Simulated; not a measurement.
All-electron atom: No in [Rn] 5f14 7s2 (the NIST ground configuration).

Calculated with a radial shooting solver on a logarithmic mesh with Libxc functionals: scalar-relativistic Kohn-Sham, exchange-only LDA, spin-polarised, spherical densities, point nucleus.

Energy parts (eV):
| part | energy |
|---|---|
| total | -994951.19 |
| kinetic | 1238190.62 |
| electron-nucleus | -2583144.36 |
| Hartree | 364797.16 |
| exchange | -14794.61 |

Orbitals (lengths in bohr, moments of r in powers of bohr; <r^-3> diverges for s and p1/2; r(max) is where P^2 peaks):
orbital  occ.  eigenvalue (eV)   <1/r>       <r^4>    r(max)  <r^-3>
1s          2        -150362.6   151.3   1.095e-07  0.006602       -
2s          2        -29292.22   35.65  0.00001420   0.04074       -
2p          6        -23246.26   27.62  0.00001474   0.03614   74790
3s          2        -7624.361   12.95   0.0005009    0.1164       -
3p          6        -5987.247   10.74   0.0006596    0.1222   18910
3d         10        -4805.129   9.830   0.0005181    0.1004    1885
4s          2        -2049.023   5.673    0.009643    0.2581       -
4p          6        -1517.695   4.811     0.01435    0.2817    5248
4d         10        -1067.532   4.335     0.01756    0.2841   485.9
4f         14        -617.7758   3.995     0.01741    0.2419   112.7
5s          2        -472.6929   2.642      0.1530    0.5224       -
5p          6        -300.8716   2.221      0.2665    0.5883    1387
5d         10        -145.0972   1.866      0.5106    0.6545   108.1
5f         14          -4.5947   1.276       5.411    0.7857   13.10
6s          2         -62.9871   1.108       3.825     1.093       -
6p          6         -24.5925  0.8246       12.26     1.353   194.5
7s          2          -3.4681  0.3283       467.2     3.105       -
7p          0          -0.3216  0.1744        9226     5.391   5.362

The highest occupied level is 7s at -3.468 eV. Summed over all electrons, <r^2> = 86.14 bohr^2, which gives a Langevin (diamagnetic) susceptibility term of -68.2 x 10^-6 cm^3/mol. For comparison, the ionisation energy in NIST's Atomic Spectra Database is 6.626 eV (measured). In exact Kohn-Sham theory the highest level is minus the ionisation energy, but local and semilocal functionals leave it too shallow, through self-interaction and a potential that decays too fast; potentials with the right tail come closer.

Beside tabulated values, note that scalar-relativistic runs lack spin-orbit coupling.

Time and hardware: the run behind this took 0.58 s (wall time) on one thread (processor not recorded).
